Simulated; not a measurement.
`NC[TeH]` + `FC1CO1` → `FC1([TeH])CO1` + CH₃NH₂ at 600 K and 1 bar (formal exchange of groups at a Te–C bond).

Isolated molecules relaxed with PBE0-D4/def2-TZVP; ΔE leaves out vibrations. CBS: MP2 limit from def2 TZ/QZ plus the TZ coupled-cluster correction, frozen cores. Elements past krypton have def2 core potentials. For Te outer-core shells are correlated without core-valence functions, which leaves a few kJ/mol of doubt a bond. Each species was taken in one conformer, which may not be the lowest.

```csv
species,CCSD(T)/CBS energy (Eh),H − E (kJ/mol),S (J/(mol·K))
`NC[TeH]`,-363.46767,204.3,373.6
`FC1CO1`,-252.81736,167.1,318.6
`FC1([TeH])CO1`,-520.52776,171.2,409.1
CH₃NH₂,-95.75281,199.3,283.8
```

H − E and S are ideal-gas, rigid-rotor, harmonic terms from PBE0-D4/def2-TZVP, for one conformer and one mirror image of each species. 1 Eh = 2625.50 kJ/mol, R = 8.31446 J/(mol·K).

Task: By hand: ΔE, ΔH, ΔS and ΔG.

Result: ΔE = (-520.52776) + (-95.75281) − (-363.46767) − (-252.81736) = 0.00446 Eh = 11.7 kJ/mol. Δ(H − E) = 171.2 + 199.3 − 204.3 − 167.1 = -0.9, so ΔH = 10.8 kJ/mol. ΔS = 409.1 + 283.8 − 373.6 − 318.6 = 0.7 J/(mol·K). ΔG = 10.8 − 600 × (0.7)/1000 = 10.4 kJ/mol.

Task: By hand: the equilibrium constant, and the temperature at which ΔG would vanish if ΔH and ΔS stayed fixed.

Result: log₁₀ K = −ΔG/(RT ln 10) = -0.9. ΔG = 0 at ΔH/ΔS = 15429 K, far beyond where these terms or the molecules hold.

The number of gas molecules stays the same, so ΔS is small and ΔH decides. A doubt of 5 kJ/mol in ΔE shifts log₁₀ K by 0.4 here. Other conformers and mirror images would add mixing entropy, several J/(mol·K) or more a flexible species. These are equilibria of isolated gas molecules and say nothing of rates. Largest T1 diagnostic: 0.012 (customary marks: 0.02 for closed shells, 0.045 for open ones).

Wall-clock times of runs on species here (7 to 8 atoms): PBE0-D4/def2-TZVP relaxation (4 runs), 4.4 to 38 s each; PBE0-D4/def2-TZVP vibrational analysis (4 runs), 25 s to 2 min each. They ran on 2 to 4 threads of Arm Neoverse V1 (where recorded). Some hosts were shared with other jobs. The program was a development build.
